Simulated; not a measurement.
A made-up structure of CH4BNS, singlet:

```tsv
atom	x (Å)	y (Å)	z (Å)
N1	0.0784	0.7610	0.0714
C2	-1.1356	0.7171	-0.3055
B3	0.9060	-0.5746	0.2435
S4	0.1394	-2.1238	-0.0888
H5	-1.5676	1.6823	-0.3788
H6	0.5353	1.6516	0.2675
H7	2.0457	-0.5702	0.5950
H8	-1.0529	-1.5763	-0.4222
```

It is relaxed with PBE-D4/def2-SVP and then PBE0-D4/def2-TZVP. Atoms count as bonded within 1.22 times the sum of their covalent radii (H–H: 0.88 Å). The end point is not checked to be a true minimum.

(1) Does its bonding change? (A judgement: the text doesn't fix the answer.)

## Answers

(1) Computed: Yes. Formed: C2–H8; broken: S4–H8.

Where it ends: The first stage lowers the energy by 1.40 eV in 12 steps. It ends as CH₄BNS ([CH2][NH][BH][S]):
```csv
atom,x (Å),y (Å),z (Å)
N1,0.1223,0.5178,0.0696
C2,-1.0907,0.4952,-0.3053
B3,1.0417,-0.7452,0.2748
S4,0.3971,-2.2822,-0.0195
H5,-1.6583,1.4125,-0.4235
H6,0.5280,1.4317,0.2510
H7,2.1244,-0.3726,0.6321
H8,-1.5157,-0.4902,-0.4971
```

Labels in which every atom is bracketed show which atoms are joined, not bond orders.

For scale, one of the runs: PBE0-D4/def2-TZVP relaxation, 154 basis functions, launched by `dft run in.yaml --threads 2 --pin off --events-out ev --progress --plain --max-ram 4352MiB`. The run took about 29 s on 2 CPU threads of an Arm Neoverse V1 (shared host).
